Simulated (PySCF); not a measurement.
# Heavy-atom effects in `FC(Br)(Br)Br`, CBr3F

Molfile (atoms numbered from 1):
```
CBr3F
     RDKit          3D

  5  4  0  0  0  0  0  0  0  0999 V2000
   -1.1115   -0.1114   -0.8933 F   0  0  0  0  0  0  0  0  0  0  0  0
   -0.0762   -0.0203   -0.0718 C   0  0  0  0  0  0  0  0  0  0  0  0
    1.4299   -0.9303   -0.8772 Br  0  0  0  0  0  0  0  0  0  0  0  0
   -0.5469   -0.8546    1.6099 Br  0  0  0  0  0  0  0  0  0  0  0  0
    0.3341    1.8519    0.1970 Br  0  0  0  0  0  0  0  0  0  0  0  0
  1  2  1  0
  2  3  1  0
  2  4  1  0
  2  5  1  0
M  END
```

[PySCF integrals, density fitting: GIAO shieldings; PBE0/pcJ-1 (dyall-v2z on Br), no solvent, finite nuclei, PBE0-D3(BJ)/def2-SVP geometry]

Equivalent atoms are averaged.

Isotropic shieldings, without relativity:
```tsv
atoms	σ (ppm)
Br3/Br4/Br5	1121
F1	167.1
C2	29.5
```

Q: Give the shieldings of the two-component calculation and the changes.

A: 
| atoms | place against the nearest atom past Zn | scalar change | spin change | σ, full (ppm) |
| --- | --- | --- | --- | --- |
| Br3/Br4/Br5 | itself | -63 | +372 | 1430 |
| F1 | 2 bonds away | -4.7 | +10.5 | 172.9 |
| C2 | bonded | -4.0 | +117.1 | 142.6 |

Scalar change: spin-free X2C less non-relativistic. Spin change: spin–orbit X2C less spin-free X2C; at a heavy nucleus it also holds the spin-dependent field terms, which shield all compounds of the element alike (a few ppm at F already). At C2 (bonded): shielded by 117.1 ppm, so its chemical shift falls against a spin-free estimate.

Q: How much does spin–orbit coupling lower the total energy, and what happens to the HOMO–LUMO gap?

A: With screened-nuclear spin–orbit coupling the energy falls by 6.4 eV, nearly all of it in the cores of the heavy atoms; the gap goes from 6.01 to 5.97 eV.

Cost: 3 timed runs behind this (PBE0/pcJ-1 Br:dyall-v2z NMR shielding; inputs of 5 atoms) took 98 s to 6.5 min of wall time each, on one thread of Arm Neoverse V1. The hosts were shared, so the times are rough.
